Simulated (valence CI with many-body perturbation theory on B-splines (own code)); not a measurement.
E1 transitions of Ds XCVI

Computed by relativistic CI+MBPT: five valence electrons over a frozen Dirac-Fock core [Ne], a basis of 11 s, 11 p, 10 d, 8 f, 5 g, 2 h functions for each j, with the one-electron correlation potential Σ1, the two-electron term Σ2, the three-electron term Σ3, Breit, model QED; selected CI, second order for the rest, scaled by the run's own slope (own B-spline code, finite nucleus).

No measured spectrum was set against this ion. As an estimate, large intervals hold to a few tenths of a per cent, small ones and those within an open d or f shell to about a per cent. Among the levels kept, up to 3900 cm⁻¹ of a level comes from second order outside the variational space, and about a tenth of that is noise between levels of different J, which matters for small intervals.

Lines 51 to 100 of 567 in falling wavelength, among levels below 505.42 Ry, chosen from the strongest by gf and those to the six lowest levels. Wavelengths and rates use the calculated energies. Electric multipoles are in the length gauge, E1 and E2 with the static RPA response of the core. Weak lines are less certain than strong ones. Lines between different terms over intervals too small for the method are left out, as are lines whose strength nearly cancels. Where a level lies close to another of its J and parity, the split of strength between their lines is uncertain. The highest levels of a list are the least certain.

Levels are named by their leading jj configuration (3d3/2^4 stands for four electrons in 3d with j = 3/2), which in mixed levels can hold well under half, so a name can repeat and another be missing. Letters in brackets count levels of one name in rising energy.

```
λ vac (nm)                               Upper                               Lower   A (s⁻¹)  S (a.u.) with core polarisation  S without
     3.180  (3s^2 3p1/2 3p3/2 3d3/2) J=3/2 [b]          (3s^2 3p1/2 3p3/2^2) J=3/2  8.75e+08                         5.55e-05   5.66e-05
     3.157       (3p1/2^2 3p3/2 3d3/2^2) J=3/2  (3s 3p1/2 3p3/2 3d3/2^2) J=5/2 [a]  1.27e+11                         7.92e-03   8.00e-03
     3.151       (3p1/2^2 3p3/2 3d3/2^2) J=7/2      (3s 3p1/2 3p3/2 3d3/2^2) J=9/2  1.85e+11                         2.29e-02   2.32e-02
     3.054       (3p1/2^2 3p3/2 3d3/2^2) J=5/2  (3s 3p1/2 3p3/2 3d3/2^2) J=7/2 [a]  1.11e+11                         9.39e-03   9.49e-03
     2.836  (3s^2 3p1/2 3p3/2 3d3/2) J=1/2 [c]          (3s^2 3p1/2 3p3/2^2) J=1/2  9.66e+09                         2.18e-04   2.21e-04
     2.829  (3s^2 3p1/2 3p3/2 3d3/2) J=5/2 [b]          (3s^2 3p1/2 3p3/2^2) J=5/2  9.21e+09                         6.18e-04   6.24e-04
     2.783  (3s^2 3p1/2 3p3/2 3d3/2) J=3/2 [c]          (3s^2 3p1/2 3p3/2^2) J=1/2  4.42e+09                         1.88e-04   1.90e-04
     2.730  (3s^2 3p1/2 3p3/2 3d3/2) J=5/2 [b]          (3s^2 3p1/2 3p3/2^2) J=3/2  2.66e+09                         1.60e-04   1.61e-04
     2.623  (3s^2 3p1/2 3p3/2 3d3/2) J=3/2 [c]          (3s^2 3p1/2 3p3/2^2) J=5/2  1.85e+10                         6.60e-04   6.70e-04
     2.581  (3s^2 3p1/2 3p3/2 3d3/2) J=1/2 [c]          (3s^2 3p1/2 3p3/2^2) J=3/2  2.29e+10                         3.89e-04   3.92e-04
     2.537  (3s^2 3p1/2 3p3/2 3d3/2) J=3/2 [c]          (3s^2 3p1/2 3p3/2^2) J=3/2  2.14e+09                         6.89e-05   7.02e-05
     1.537          (3s 3p1/2^2 3d5/2^2) J=7/2  (3s^2 3p1/2 3d3/2 3d5/2) J=5/2 [c]  6.78e+11                         9.73e-03   9.80e-03
     1.442  (3s^2 3p1/2 3p3/2 3d5/2) J=3/2 [a]          (3s^2 3p1/2 3p3/2^2) J=1/2  1.48e+10                         8.75e-05   8.81e-05
     1.435  (3s^2 3p1/2 3p3/2 3d5/2) J=7/2 [a]          (3s^2 3p1/2 3p3/2^2) J=5/2  7.91e+09                         9.23e-05   9.30e-05
     1.434          (3s 3p1/2^2 3d5/2^2) J=9/2  (3s^2 3p1/2 3d3/2 3d5/2) J=7/2 [a]  2.83e+11                         4.12e-03   4.16e-03
     1.427  (3s 3p1/2^2 3d3/2 3d5/2) J=7/2 [b]  (3s 3p1/2^2 3p3/2 3d3/2) J=5/2 [b]  1.42e+12                         1.63e-02   1.64e-02
     1.410          (3s^2 3p3/2^2 3d5/2) J=1/2                (3s^2 3p3/2^3) J=3/2  1.30e+12                         3.59e-03   3.62e-03
     1.410          (3s 3p1/2^2 3d5/2^2) J=5/2  (3s 3p1/2^2 3p3/2 3d5/2) J=3/2 [b]  8.50e+11                         7.05e-03   7.10e-03
     1.408          (3s 3p1/2^2 3d5/2^2) J=9/2  (3s 3p1/2^2 3p3/2 3d5/2) J=7/2 [b]  5.38e+11                         7.41e-03   7.47e-03
     1.406          (3s^2 3p1/2 3d5/2^2) J=3/2      (3s^2 3p1/2 3p3/2 3d5/2) J=1/2  1.36e+12                         7.48e-03   7.54e-03
     1.398  (3s^2 3p1/2 3p3/2 3d5/2) J=3/2 [a]          (3s^2 3p1/2 3p3/2^2) J=5/2  2.05e+11                         1.10e-03   1.11e-03
     1.396  (3s^2 3p3/2 3d3/2 3d5/2) J=3/2 [a]          (3s^2 3p3/2^2 3d3/2) J=1/2  7.93e+11                         4.26e-03   4.30e-03
     1.395          (3s^2 3p1/2 3d5/2^2) J=9/2  (3s^2 3p1/2 3p3/2 3d5/2) J=7/2 [b]  3.99e+12                         5.36e-02   5.40e-02
     1.395          (3s 3p1/2^2 3d5/2^2) J=7/2  (3s^2 3p1/2 3d3/2 3d5/2) J=5/2 [b]  1.84e+12                         1.98e-02   1.99e-02
     1.395          (3s^2 3p1/2 3d5/2^2) J=7/2  (3s^2 3p1/2 3p3/2 3d5/2) J=5/2 [b]  4.10e+12                         4.40e-02   4.44e-02
     1.395          (3s^2 3p1/2 3d5/2^2) J=5/2  (3s^2 3p1/2 3p3/2 3d5/2) J=3/2 [b]  1.58e+12                         1.27e-02   1.28e-02
     1.390  (3s^2 3p3/2 3d3/2 3d5/2) J=9/2 [a]          (3s^2 3p3/2^2 3d3/2) J=7/2  5.88e+11                         7.80e-03   7.86e-03
     1.388  (3s^2 3p1/2 3p3/2 3d5/2) J=5/2 [a]          (3s^2 3p1/2 3p3/2^2) J=5/2  1.34e+12                         1.06e-02   1.07e-02
     1.384  (3s^2 3p1/2 3d3/2 3d5/2) J=7/2 [a]      (3s^2 3p1/2 3p3/2 3d3/2) J=7/2  6.08e+11                         6.36e-03   6.41e-03
     1.383  (3s^2 3p3/2 3d3/2 3d5/2) J=3/2 [a]      (3s^2 3p3/2^2 3d3/2) J=3/2 [a]  7.82e+11                         4.08e-03   4.12e-03
     1.381  (3s 3p1/2^2 3p3/2 3d5/2) J=3/2 [a]  (3s^2 3p1/2 3p3/2 3d3/2) J=3/2 [a]  8.27e+11                         4.30e-03   4.34e-03
     1.381  (3s 3p1/2 3p3/2^2 3d5/2) J=3/2 [b]            (3s 3p1/2 3p3/2^3) J=5/2  1.42e+12                         7.38e-03   7.44e-03
     1.381  (3s^2 3p1/2 3d3/2 3d5/2) J=5/2 [c]  (3s^2 3p1/2 3p3/2 3d3/2) J=3/2 [c]  2.80e+12                         2.19e-02   2.20e-02
     1.378          (3s 3p1/2^2 3d5/2^2) J=9/2  (3s 3p1/2^2 3p3/2 3d5/2) J=7/2 [a]  2.94e+12                         3.79e-02   3.82e-02
     1.376          (3s 3p1/2^2 3d5/2^2) J=3/2  (3s 3p1/2^2 3p3/2 3d5/2) J=3/2 [b]  7.41e+11                         3.81e-03   3.84e-03
     1.375  (3s 3p1/2^2 3d3/2 3d5/2) J=3/2 [b]  (3s 3p1/2^2 3p3/2 3d3/2) J=1/2 [b]  7.71e+11                         3.96e-03   3.99e-03
     1.373  (3s^2 3p1/2 3p3/2 3d5/2) J=3/2 [a]          (3s^2 3p1/2 3p3/2^2) J=3/2  1.82e+12                         9.30e-03   9.37e-03
     1.372          (3s 3p1/2^2 3d5/2^2) J=3/2      (3s 3p1/2^2 3p3/2 3d5/2) J=1/2  1.11e+12                         5.67e-03   5.71e-03
     1.371  (3s^2 3p3/2 3d3/2 3d5/2) J=5/2 [a]          (3s^2 3p3/2^2 3d3/2) J=5/2  1.36e+12                         1.04e-02   1.05e-02
     1.371          (3s 3p1/2^2 3d5/2^2) J=7/2  (3s^2 3p1/2 3d3/2 3d5/2) J=5/2 [a]  1.09e+12                         1.11e-02   1.12e-02
     1.371          (3s^2 3p1/2 3d5/2^2) J=5/2  (3s^2 3p1/2 3p3/2 3d5/2) J=7/2 [b]  7.91e+11                         6.03e-03   6.08e-03
     1.370  (3s 3p1/2 3p3/2^2 3d5/2) J=3/2 [c]            (3s 3p1/2 3p3/2^3) J=1/2  8.52e+11                         4.33e-03   4.36e-03
     1.365  (3s 3p1/2^2 3d3/2 3d5/2) J=5/2 [b]  (3s 3p1/2^2 3p3/2 3d3/2) J=3/2 [b]  1.31e+12                         9.89e-03   9.97e-03
     1.365  (3s^2 3p3/2 3d3/2 3d5/2) J=3/2 [b]      (3s^2 3p3/2^2 3d3/2) J=3/2 [b]  2.08e+12                         1.04e-02   1.05e-02
     1.364  (3s 3p1/2 3p3/2^2 3d5/2) J=1/2 [c]        (3s 3p1/2 3p3/2^3) J=3/2 [b]  1.62e+12                         4.06e-03   4.09e-03
     1.364  (3s^2 3p1/2 3p3/2 3d5/2) J=5/2 [a]          (3s^2 3p1/2 3p3/2^2) J=3/2  6.23e+11                         4.69e-03   4.72e-03
     1.363      (3s 3p1/2^2 3p3/2 3d5/2) J=5/2          (3s 3p1/2^2 3p3/2^2) J=5/2  1.94e+12                         1.46e-02   1.47e-02
     1.363  (3s^2 3p3/2 3d3/2 3d5/2) J=7/2 [b]          (3s^2 3p3/2^2 3d3/2) J=7/2  2.02e+12                         2.02e-02   2.04e-02
     1.362  (3s 3p1/2 3p3/2^2 3d5/2) J=5/2 [a]        (3s 3p1/2 3p3/2^3) J=3/2 [a]  5.23e+11                         3.91e-03   3.94e-03
     1.361          (3s^2 3p1/2^2 3d5/2) J=5/2          (3s^2 3p1/2^2 3p3/2) J=3/2  2.87e+12                         2.14e-02   2.16e-02
```

Timing: the run behind this needed 2.6 min (wall time) on one thread of Arm Neoverse V2. The host was shared, so the time is rough.
